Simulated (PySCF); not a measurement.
[Cr(NCO)4]2- holds Cr(II), d4, at total charge -2. The structure is a PBE0-D3(BJ)/def2-SVP, IEF-PCM water geometry optimised for multiplicity 5; coordination nearly square planar, point group D2d, metal–donor distances 2.02 Å.

Method (PySCF 2.14, density fitting): CASSCF(4,5) with orbitals averaged over all microstates of the shell, strongly contracted NEVPT2 on the averaged canonical orbitals; basis x2c-TZVPall on the metal, x2c-SVPall elsewhere; spin-free X2C; IEF-PCM water; spin-orbit coupling by state interaction with the mean-field operator over all roots.

CASSCF energies above the lowest CASSCF root:

```
state  CASSCF / cm⁻¹
  5B2              0
  5B1          15278
   5E          19404
  3B2          19460
   3E          19777
  3A2          20089
  5A1          20840
  3A1          22748
   3E          23357
  3B2          24157
   3E          24984
  3A2          25068
  1A1          27997
  1B2          28008
   1E          28031
  3B1          29857
  1A1          30925
   3E          32080
  1B1          32150
  3A2          32233
   1E          32602
  1A2          33642
```

Problem. How does dynamic correlation (SC-NEVPT2) move these states?

Solution. 
```json
{"state": "5B2", "NEVPT2 / cm⁻¹": "0", "shift / cm⁻¹": "0"}
{"state": "5B1", "NEVPT2 / cm⁻¹": "18351", "shift / cm⁻¹": "+3073"}
{"state": "5E", "NEVPT2 / cm⁻¹": "21989", "shift / cm⁻¹": "+2584"}
{"state": "3B2", "NEVPT2 / cm⁻¹": "17955", "shift / cm⁻¹": "-1505"}
{"state": "3E", "NEVPT2 / cm⁻¹": "18120", "shift / cm⁻¹": "-1657"}
{"state": "3A2", "NEVPT2 / cm⁻¹": "18836", "shift / cm⁻¹": "-1253"}
{"state": "5A1", "NEVPT2 / cm⁻¹": "24372", "shift / cm⁻¹": "+3532"}
{"state": "3A1", "NEVPT2 / cm⁻¹": "20710", "shift / cm⁻¹": "-2038"}
{"state": "3E", "NEVPT2 / cm⁻¹": "21526", "shift / cm⁻¹": "-1831"}
{"state": "3B2", "NEVPT2 / cm⁻¹": "21582", "shift / cm⁻¹": "-2575"}
{"state": "3E", "NEVPT2 / cm⁻¹": "21924", "shift / cm⁻¹": "-3059"}
{"state": "3A2", "NEVPT2 / cm⁻¹": "22745", "shift / cm⁻¹": "-2323"}
{"state": "1A1", "NEVPT2 / cm⁻¹": "25965", "shift / cm⁻¹": "-2032"}
{"state": "1B2", "NEVPT2 / cm⁻¹": "26341", "shift / cm⁻¹": "-1668"}
{"state": "1E", "NEVPT2 / cm⁻¹": "26138", "shift / cm⁻¹": "-1893"}
{"state": "3B1", "NEVPT2 / cm⁻¹": "27715", "shift / cm⁻¹": "-2142"}
{"state": "1A1", "NEVPT2 / cm⁻¹": "26412", "shift / cm⁻¹": "-4513"}
{"state": "3E", "NEVPT2 / cm⁻¹": "31091", "shift / cm⁻¹": "-989"}
{"state": "1B1", "NEVPT2 / cm⁻¹": "29497", "shift / cm⁻¹": "-2652"}
{"state": "3A2", "NEVPT2 / cm⁻¹": "31255", "shift / cm⁻¹": "-978"}
{"state": "1E", "NEVPT2 / cm⁻¹": "30017", "shift / cm⁻¹": "-2584"}
{"state": "1A2", "NEVPT2 / cm⁻¹": "30700", "shift / cm⁻¹": "-2942"}
```

NEVPT2 lifts 5B1 from 15278 to 18351 cm⁻¹; on the d shell alone such lifts tend to overshoot. Gaps between spin states lean to high spin in this active space.

Run time: the PySCF run behind this (13 atoms in its input) took 51 s on one thread of Intel Xeon Platinum 8488C, with a peak memory of 1 GiB. The host was shared with other jobs.
